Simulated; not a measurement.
Reactions of `C=[N][AlH2]`.

Gas-phase electronic energies from the program, PBE0-D4/def2-TZVP geometries. CCSD(T)/CBS adds triple-zeta CCSD(T) − MP2 to the extrapolated MP2 energy (def2 sets, frozen cores). This one scheme is used for every species, atoms too. Open shells (•) are unrestricted, without spin–orbit coupling. Spin–orbit coupling would lower the free atoms: a little for Al, C. For Br outer-core shells are correlated without core-valence functions, so the limit isn't a true one: a few kJ/mol of doubt a bond, and 10 to 20 or more in all where bonds break to atoms. Scalar relativity is left out up to krypton. Each species was taken in one conformer, which may not be the lowest.

(1) Order these by ΔE at CCSD(T)/CBS, lowest first. (Best estimate.)
A. `C=[N][AlH2]` + `C[SiH2]N` → `C=[N][AlH][NH2]` + `C[SiH3]`
B. `C=[N][AlH2]` + `O[SiH](O)O` → `O[SiH](O)[O][AlH2]` + `C=N`
C. `C=[N][AlH2]` + `[SiH3]O[Si]S` → `C=[N][AlH][SH]` + `[SiH]O[SiH3]`
D. `C=[N][AlH2]` → Al• + C• + 4 H• + N•
E. `C=[N][AlH2]` + `FC[SiH2]Br` → `C=[N][AlH][SiH2]Br` + fluoromethane
F. `C=[N][AlH2]` + `OC[SiH](F)F` → `F[SiH](F)C[O][AlH2]` + `C=N`
G. `C=[N][AlH2]` → `[CH2]1[NH][AlH]1`
H. `C=[N][AlH2]` + `CN[SiH2]N` → `N[SiH2]N[CH2][AlH2]` + `C=N`

Largest T1 diagnostic: 0.018, for Al•.

Results:

(1) B (-20.1 kcal/mol), F (-15.0 kcal/mol), A (-9.9 kcal/mol), E (-6.8 kcal/mol), C (+0.5 kcal/mol), G (+19.7 kcal/mol), H (+23.7 kcal/mol), D (+558.7 kcal/mol).

Wall-clock times of runs on species here (5 to 14 atoms): PBE0-D4/def2-TZVP relaxation (18 runs), 2.9 s to 1.9 min each; PBE0-D4/def2-TZVP vibrational analysis (14 runs), 7.5 s to 3.6 min each. They ran on 2 to 4 threads of various AMD EPYC, Arm Neoverse and Intel Xeon processors (where recorded). Some hosts were shared with other jobs. The program was a development build.
